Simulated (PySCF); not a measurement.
One ligand Y is varied and pulled off as a radical: Zn(OCH3)1–Y. Isolated molecules, 0 K electronic values unless said otherwise. One relaxed conformer stands for each flexible species; it need not be the lowest. Multiplicities are imposed; where one is given, others were not computed. Strings in code marks are SMILES.

Level of theory: PBE-D3(BJ)/def2-TZVP // BP86-D3(BJ)/def2-SVP (PySCF). All candidates: neutral, multiplicity 1. 

```yaml
HOMO: -6.32 eV
LUMO: -2.44 eV
HOMO–LUMO gap: 3.88 eV
```

Problem. Say which member has these values.
A) [Zn(OCH3)2]
B) [Zn(OCH3)(CH3)]
C) [Zn(OCH3)(F)]
D) [Zn(OCH3)(N(CH3)2)]

Solution. C, [Zn(OCH3)(F)]. The others give [Zn(OCH3)2]: -5.78 eV, -2.06 eV, 3.72 eV; [Zn(OCH3)(CH3)]: -5.63 eV, -1.13 eV, 4.50 eV; [Zn(OCH3)(N(CH3)2)]: -4.75 eV, -1.58 eV, 3.17 eV
